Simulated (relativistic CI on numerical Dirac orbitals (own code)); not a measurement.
# Slater and spin-orbit integrals, Rn14+

These numbers are calculated, not measured: Dirac-Coulomb-Breit CI, separate exchange-only KLI orbitals for each configuration, model QED (radiative potential, 1s self-energy scaled to tabulated hydrogen-like ionisation energies), unscaled Slater integrals (own radial code, finite nucleus).

Slater integrals F^k, G^k are unscaled and averaged over j, outside the closed core [Kr] 4d10 4f14; ζ comes from projecting the Hamiltonian with its Breit term on Σ l·s of the shell.

- 5s²5p⁶5d⁴: F^2(5d,5d) = 111830, F^4(5d,5d) = 76833, ζ(5d) = 18274 cm⁻¹; <r>(5d) = 0.9457, <r^2>(5d) = 1.004 (bohr units).
- 5s²5p⁶5d³5f: F^2(5d,5d) = 111980, F^4(5d,5d) = 76923, ζ(5d) = 18502, F^2(5d,5f) = 94549, F^4(5d,5f) = 63073, G^1(5d,5f) = 114580, G^3(5d,5f) = 72397, G^5(5d,5f) = 52360, ζ(5f) = 1849.2 cm⁻¹; <r>(5d) = 0.9437, <r^2>(5d) = 1.001, <r>(5f) = 1.162, <r^2>(5f) = 1.53 (bohr units).
- 5s²5p⁵5d⁵: ζ(5p) = 194910, F^2(5d,5d) = 112000, F^4(5d,5d) = 76950, F^2(5p,5d) = 116950, G^1(5p,5d) = 144490, G^3(5p,5d) = 91861, ζ(5d) = 18463 cm⁻¹; <r>(5p) = 0.8232, <r^2>(5p) = 0.7584, <r>(5d) = 0.944, <r^2>(5d) = 1.001 (bohr units).

(1) Give the Racah parameters of the d shell in 5s²5p⁶5d⁴.

In this model ζ of a weakly bound d, f or g electron outside closed shells comes out too small, for d by up to a factor of two or three and at times with the wrong sign; that of an outer p electron is too small as well.

Averages of the first 10 configurations, taken without configuration mixing, which lowers the lowest level and can move excited configurations by several eV; other configurations of the list can lie among them:

```json
{"Configuration": "5s²5p⁶5d⁴", "Parity": "even", "States": "210", "Average energy above the lowest level (eV)": "15.6"}
{"Configuration": "5s²5p⁶5d³5f", "Parity": "odd", "States": "1680", "Average energy above the lowest level (eV)": "109.0"}
{"Configuration": "5s²5p⁵5d⁵", "Parity": "odd", "States": "1512", "Average energy above the lowest level (eV)": "113.3"}
{"Configuration": "5s²5p⁶5d³6s", "Parity": "even", "States": "240", "Average energy above the lowest level (eV)": "81.3"}
{"Configuration": "5s²5p⁶5d³6p", "Parity": "odd", "States": "720", "Average energy above the lowest level (eV)": "109.5"}
{"Configuration": "5s²5p⁶5d³5g", "Parity": "even", "States": "2160", "Average energy above the lowest level (eV)": "176.2"}
{"Configuration": "5s5p⁶5d⁵", "Parity": "even", "States": "504", "Average energy above the lowest level (eV)": "194.6"}
{"Configuration": "5s²5p⁶5d²5f6s", "Parity": "odd", "States": "1260", "Average energy above the lowest level (eV)": "176.3"}
{"Configuration": "5s²5p⁶5d²6s6p", "Parity": "odd", "States": "540", "Average energy above the lowest level (eV)": "176.7"}
{"Configuration": "5s²5p⁶5d³6d", "Parity": "even", "States": "1200", "Average energy above the lowest level (eV)": "146.0"}
```

Answers

(1) B = F²/49 − 5F⁴/441 = 1411 cm⁻¹ and C = 35F⁴/441 = 6098 cm⁻¹.

Time and hardware: the run behind this needed 3.6 s (wall time) on one thread of Arm Neoverse N1. The host was shared, so the time is rough.
